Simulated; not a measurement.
Consider the redistribution: `[OH][Ge]([OH])([OH])[SiH3]` + `CBC` → `[OH][GeH]([OH])[OH]` + `CB(C)[SiH3]`.

Gas-phase electronic energies from the program, PBE0-D4/def2-TZVP geometries. CCSD(T)/CBS adds triple-zeta CCSD(T) − MP2 to the extrapolated MP2 energy (def2 sets, frozen cores). DFT in def2-TZVPP. B3LYP here is the variant with VWN-RPA as its local correlation; programs differ in this. For Ge outer-core shells are correlated without core-valence functions, which leaves a few kJ/mol of doubt a bond. Scalar relativity is left out up to krypton. Each species was taken in one conformer, which may not be the lowest.

`[OH][Ge]([OH])([OH])[SiH3]`:

Cartesian coordinates in Å:
```
O 0.146 1.964 0.334
Ge -0.180 0.328 -0.276
O -1.945 0.174 -0.424
O 0.485 0.249 -1.922
Si 0.743 -1.349 1.137
H -0.671 2.464 0.424
H -2.207 0.125 -1.348
H 0.845 1.101 -2.186
H 0.037 -1.316 2.441
H 2.187 -1.069 1.330
H 0.560 -2.672 0.490
```

`CBC`:

Z-matrix (Å, degrees):
```
C
B 1 1.558
H 1 1.093 2 113.7
H 1 1.102 2 105.5 3 114.6
H 1 1.092 2 115.1 3 -128.0
C 2 1.557 1 123.5 3 143.0
H 2 1.204 1 118.3 3 -36.9
H 6 1.102 2 105.4 1 -101.6
H 6 1.093 2 113.8 1 143.8
H 6 1.093 2 115.0 1 15.7
```

`[OH][GeH]([OH])[OH]`:

Z-matrix (Å, degrees):
```
Ge
O 1 1.772
O 1 1.761 2 102.9
O 1 1.765 2 110.8 3 -118.2
H 1 1.526 2 114.0 3 122.3
H 2 0.960 1 113.5 3 162.6
H 3 0.961 1 110.8 2 -2.2
H 4 0.961 1 112.5 2 74.5
```

`CB(C)[SiH3]`:

```xyz
13

C    -1.351    0.127   -0.934
B    -0.167    0.040    0.079
C    -0.367    0.437    1.575
Si    1.652   -0.560   -0.600
H    -1.075    0.284   -1.978
H    -1.815   -0.873   -0.897
H    -2.134    0.834   -0.646
H     0.215   -0.153    2.287
H     0.030    1.462    1.656
H    -1.412    0.482    1.897
H     2.300    0.592   -1.299
H     2.590   -1.015    0.466
H     1.533   -1.657   -1.605
```

```
             level  ΔE (kJ/mol)  difference from CCSD(T)/CBS
            PBE-D4         35.6                          0.4
         r2SCAN-D4         34.5                         -0.7
           PBE0-D4         34.3                         -0.9
          B3LYP-D4         38.8                          3.6
           ωB97X-V         34.3                         -0.9
           ωB97M-V         36.1                          0.9
            B2PLYP         37.6                          2.4
               PBE         36.1                          0.9
            r2SCAN         34.7                         -0.5
              PBE0         34.6                         -0.6
             B3LYP         39.5                          4.3
     HF/def2-TZVPP         35.4                          0.2
    MP2/def2-TZVPP         34.4                         -0.8
SCS-MP2/def2-TZVPP         34.3                         -0.9
   CCSD/def2-TZVPP         32.8                         -2.4
CCSD(T)/def2-TZVPP         32.6                         -2.6
     HF/def2-QZVPP         35.1                         -0.1
    MP2/def2-QZVPP         35.7                          0.5
SCS-MP2/def2-QZVPP         35.3                          0.1
      HF/CBS(def2)         35.0                         -0.2
     MP2/CBS(def2)         37.0                          1.8
    CCSD/CBS(def2)         35.4                          0.2
       CCSD(T)/CBS         35.2                            0
```

Largest T1 diagnostic among the species: 0.013.

CCSD(T)/CBS has its own doubt, a few kJ/mol and more with outer-core shells, so smaller differences from it don't rank the levels.

Wall-clock times of runs on species here (8 to 13 atoms): PBE-D4/def2-TZVPP single point (4 runs), 1.9 to 3.9 s each on 2 to 4 threads; r2SCAN-D4/def2-TZVPP single point (4 runs), 3.5 to 6.5 s each on 2 to 4 threads; B97M-V/def2-TZVPP single point (3 runs), 7 to 8 s each on 2 to 4 threads; wB97M-V/def2-TZVPP single point (4 runs), 8.5 to 17 s each on 2 to 4 threads; PBE0-D4/def2-TZVP relaxation (4 runs), 21 to 44 s each on 2 to 4 threads, plus one NVIDIA H100 GPU for one of the runs; PBE0-D4/def2-TZVP vibrational analysis (3 runs), 88 s to 1.8 min each on 2 to 4 threads. They ran on AMD EPYC 7R13 or Arm Neoverse V2 (where recorded). Some hosts and some GPUs were shared, so the times are rough. The program was a development build.
